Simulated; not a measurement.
Results of a calculation; reference values are marked as such.
U31+, configuration [Kr] 4d10 4f14 6d1 (not the ground configuration).

Code: a radial shooting solver on a logarithmic mesh with Libxc functionals. Model: Dirac Kohn-Sham, PBE, spin-unpolarised, spherical densities, finite nucleus; open shells fill j = l - 1/2 first; Fermi nuclear charge, rms radius 5.8571 fm.

Energy parts (hartree):
| part | energy |
|---|---|
| total | -27606.0770 |
| kinetic | 33817.6555 |
| electron-nucleus | -69115.1697 |
| Hartree | 8134.1631 |
| exchange-correlation | -442.7258 |

Orbitals (lengths in bohr, moments of r in powers of bohr; r(max) is where P^2 peaks; r(90%) holds 90 % of the orbital's charge):
orbital  occ.  eigenvalue (hartree)  <1/r>  r(90%)    r(max)
1s1/2       2             -4284.938  122.4  0.0253  0.008131
2s1/2       2             -828.0667  30.98  0.0894   0.04856
2p1/2       2             -800.7045  30.96  0.0774   0.03463
2p3/2       4             -659.9139  22.80  0.0910   0.04356
3s1/2       2             -233.6291  11.29   0.217    0.1369
3p1/2       2             -221.0080  11.21   0.209    0.1266
3p3/2       4             -188.4545  9.052   0.234    0.1443
3d3/2       4             -168.1949  8.957   0.209    0.1109
3d5/2       6             -161.5676  8.520   0.216    0.1156
4s1/2       2             -83.12909  4.886   0.454    0.3036
4p1/2       2             -77.38173  4.784   0.456    0.2992
4p3/2       4             -68.68415  4.051   0.503    0.3328
4d3/2       4             -59.44013  3.885   0.507    0.3197
4d5/2       6             -57.80585  3.736   0.520    0.3292
4f5/2       6             -45.68358  3.501   0.515    0.2776
4f7/2       8             -45.24060  3.445   0.521    0.2816
6d3/2       1             -19.55833  1.236    1.57     1.190
6d5/2       0             -19.29915  1.213    1.59     1.207

The highest occupied level is 6d3/2 at -532.21 eV. Summed over all electrons, <r^2> = 6.164 bohr^2, which gives a Langevin (diamagnetic) susceptibility term of -4.88 x 10^-6 cm^3/mol. The electron density at the nucleus is 6.12e+06 e/bohr^3. The density falls to 0.001 e/bohr^3 at r = 1.99 bohr.

The calculation behind this took 0.14 s (wall time) on one thread (processor not recorded).
